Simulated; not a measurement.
Fm28+, configuration [Kr] 4d10 4f14 5s1.5 5p6 5d4 6s0.5 (fractional occupations, a model configuration). All-electron calculation, Dirac Kohn-Sham, PBE, spin-unpolarised, spherical densities, point nucleus; open shells fill j = l - 1/2 first. Program: a radial shooting solver on a logarithmic mesh with Libxc functionals. Some entries of the table are withheld. Estimate them.

orbital  occ.  eigenvalue (hartree)  <r> (bohr)  <r^2> (bohr^2)
1s1/2       2             -5268.259     0.01196       0.0002039
2s1/2       2             -1039.791     0.04936        0.002963
2p1/2       2             -1005.554     0.03948        0.002003
2p3/2       4             -790.3189     0.05089        0.003160
3s1/2       2             -290.3415      0.1291         0.01925
3p1/2       2             -274.9385         (1)         0.01715
3p3/2       4             -224.1653         (2)         0.02316
3d3/2       4             -200.9157      0.1210         0.01718
3d5/2       6             -191.1738      0.1268         0.01875
4s1/2       2             -97.64419      0.2775         0.08710
4p1/2       2             -90.56025      0.2745         0.08593
4p3/2       4             -76.60499      0.3124          0.1109
4d3/2       4             -65.69914      0.3053          0.1073
4d5/2       6             -63.20514      0.3160          0.1146
4f5/2       6             -48.88831      0.2966             (3)
4f7/2       8             -48.18358      0.3016             (4)
5s1/2     1.5             -42.16228      0.5424          0.3281
5p1/2       2             -39.12207      0.5532          0.3426
5p3/2       4             -34.92580      0.6143          0.4216
5d3/2       4             -30.33103      0.6398          0.4604
5d5/2       0             -29.60220      0.6560          0.4837
6s1/2     0.5             -23.35922      0.9325          0.9654

Answer. 
(1) 3p1/2 <r> (bohr): 0.1207
(2) 3p3/2 <r> (bohr): 0.1410
(3) 4f5/2 <r^2> (bohr^2): 0.1018
(4) 4f7/2 <r^2> (bohr^2): 0.1050

The calculation behind this needed 0.16 s (wall time) on one thread (processor not recorded).
